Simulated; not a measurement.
The numbers below are computed, except where a source is named.
Valence configurations of the polonium ion Po3+. Level of theory: Dirac Kohn-Sham, BLYP, spin-unpolarised, spherical densities, finite nucleus; open shells are shared between the two j in proportion to 2j + 1; Fermi nuclear charge, rms radius 5.5628 fm (a radial shooting solver on a logarithmic mesh with Libxc functionals). Energies are relative to [Hg] 6p1; eigenvalues in eV.

valence                     E (eV)  e(4f5/2)  e(4f7/2)  e(5d3/2)  e(5d5/2)  e(6p1/2)
[Hg] 6p1                     0.000   -204.87   -198.89   -63.834   -60.338   -32.676
[Xe] 4f14 5d10 6s1.5 6p1.5   6.651   -205.74   -199.76   -64.622   -61.116   -33.112
[Xe] 4f14 5d10 6s1 6p2      13.361   -206.60   -200.62   -65.399   -61.883   -33.540
[Xe] 4f13.5 5d10 6s1.5 6p2  94.900   -216.52   -210.46   -68.344   -64.672   -34.278
[Xe] 4f13.5 5d10 6s1 6p2.5  101.84   -217.37   -211.31   -69.111   -65.428   -34.697
[Xe] 4f13.5 5d10 6p3.5      115.90   -219.04   -212.98   -70.614   -66.912   -35.515
[Xe] 4f13 5d10 6s2 6p2      180.92   -226.60   -220.45   -71.348   -67.518   -35.017
[Xe] 4f12.5 5d10 6s1 6p3.5  293.56   -239.35   -233.12   -76.670   -72.653   -36.984
[Xe] 4f12 5d10 6s2 6p3      381.72   -248.91   -242.60   -79.036   -74.869   -37.320
[Xe] 4f11.5 5d10 6s2 6p3.5  489.77   -260.28   -253.89   -82.940   -78.604   -38.459

NIST lists [Hg] 6p1 as the ground configuration; this level of theory agrees among the configurations tried. The energies are those of spherical spin-averaged densities, not of single terms.

Cost: 10 timed runs behind this took 0.2 to 0.23 s of wall time each (median 0.22 s), on one thread (processor not recorded).
